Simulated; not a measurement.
A set of 12 reactions (isomerisation), with CCSD(T)/CBS values in kJ/mol:

| reaction | ΔE |
| --- | --- |
| `C[CH](C)[Ge][F]` → `[F][GeH]1[CH2]C[CH2]1` | 7.9 |
| `[SiH3]SCC=S` → `C[SiH2]C(=S)S` | -15.1 |
| `CC1(F)C=N1` → `N=C=CCF` | -26.4 |
| `NC1=COC1` → `NC1=C(O)C1` | 57.5 |
| `O=C=[N][GeH3]` → `O[C]1=[N][GeH2]1` | 207.1 |
| `C=CC1(C)CO1` → `C=C=C(C)OC` | 56.6 |
| `N[Si]1(Cl)OCS1` → `N[Si](S)(Cl)C=O` | 129.4 |
| `C=C=[C](F)[SnH3]` → `C[C]1=[C](F)[SnH2]1` | 7.7 |
| `[SiH3]C([SiH3])[SiH3]` → `C[SiH]([SiH3])[SiH3]` | 8.7 |
| `[SiH3][SiH](S)[AsH2]` → `[SiH3]S[AsH][SiH3]` | -10.0 |
| `NBO[SiH2]Cl` → `N[SiH2]B(O)Cl` | 199.0 |
| `[NH2][SbH][SiH3]` → `N[SiH2][SbH2]` | -68.0 |

Calculated with an electronic-structure code (gas phase, PBE0-D4/def2-TZVP geometries, no zero-point term in ΔE). CCSD(T)/CBS is the MP2 limit (def2-TZVPP, def2-QZVPP) plus CCSD(T) − MP2 in def2-TZVPP, frozen cores. Functionals use def2-TZVPP. B3LYP here is the variant with VWN-RPA as its local correlation; programs differ in this. def2 core potentials past Kr. For As, Ge, Sb, Sn outer-core shells are correlated without core-valence functions, which leaves a few kJ/mol of doubt a bond. Scalar relativity is left out up to krypton. One conformer a species, not always the lowest.

Task: Give the mean, mean absolute and largest difference (level minus CCSD(T)/CBS, kJ/mol) for: PBE-D4, PBE0-D4, B3LYP-D4, ωB97X-V, ωB97M-V, PBE, r2SCAN, MP2/def2-TZVPP, SCS-MP2/def2-TZVPP, CCSD/def2-TZVPP, CCSD(T)/def2-TZVPP, HF/def2-QZVPP, SCS-MP2/def2-QZVPP, HF/CBS(def2). (An estimate is asked.)

Result: The calculation gave: 
```tsv
level	mean	mean absolute	largest
PBE-D4	-6.5	10.2	-27.6
PBE0-D4	-3.1	6.1	-19.7
B3LYP-D4	-1.0	12.6	23.5
ωB97X-V	2.4	4.8	18.2
ωB97M-V	1.9	4.6	12.1
PBE	-7.2	10.7	-31.6
r2SCAN	-3.0	7.0	14.6
MP2/def2-TZVPP	0.3	8.9	-20.1
SCS-MP2/def2-TZVPP	2.1	6.3	22.0
CCSD/def2-TZVPP	1.3	4.6	16.1
CCSD(T)/def2-TZVPP	-0.2	3.1	-10.6
HF/def2-QZVPP	8.1	18.9	69.2
SCS-MP2/def2-QZVPP	2.3	6.0	17.4
HF/CBS(def2)	8.2	18.9	69.2
```

The largest T1 diagnostic in the set is 0.016, for `C[SiH2]C(=S)S` (customary mark 0.02).

CCSD(T)/CBS is a level of theory with its own doubt, and the functionals carry their triple-zeta basis error, so these figures describe this set and don't rank the functionals.

Wall times of runs on species here (7 to 14 atoms): PBE-D4/def2-TZVPP single point (24 runs), 1.1 to 6 s each; B3LYP-D4/def2-TZVPP single point (24 runs), 2.1 to 12 s each; wB97X-V/def2-TZVPP single point (24 runs), 2.8 to 18 s each; wB97M-V/def2-TZVPP single point (24 runs), 4 to 26 s each; PBE0-D4/def2-TZVP relaxation (24 runs), 15 s to 2.8 min each; PBE0-D4/def2-TZVP vibrational analysis (13 runs), 70 s to 4.4 min each. They ran on 2 to 4 threads of various AMD EPYC, Arm Neoverse and Intel Xeon processors (where recorded). Some hosts were shared, and the program was a development build.
